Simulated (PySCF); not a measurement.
## How the electrostatic solvation energy scales with the dielectric constant

System: CH$_{5}$ClGe, singlet, geometry from GFN2-xTB. Level: PySCF with PBE0/6-31G. Sums are taken with unrounded values, so a last digit can differ.

IEF-PCM at a fixed geometry gives E(solvent) - E(gas) = -3.17 kcal/mol in dimethylsulfoxide (ε = 46.826). Other solvents: acetonitrile (ε = 35.688), 2-propanol (ε = 19.264), toluene (ε = 2.3741), n-hexane (ε = 1.8819).

Estimate the other solvents by scaling with f(ε) = (ε - 1)/(2ε + 1) (Onsager, for a dipole).

f = 0.4842 for dimethylsulfoxide; each estimate is -3.17 × f(ε)/0.4842.
| solvent | f(ε) | estimate (kcal/mol) | IEF-PCM run (kcal/mol) |
|---|---|---|---|
| acetonitrile | 0.4793 | -3.13 | -3.13 |
| 2-propanol | 0.4621 | -3.02 | -3.02 |
| toluene | 0.2390 | -1.56 | -1.55 |
| n-hexane | 0.1851 | -1.21 | -1.20 |
The scaling leaves out higher multipoles, the cavity's shape and the solute's polarisation. Cavity and dispersion terms are in neither column.
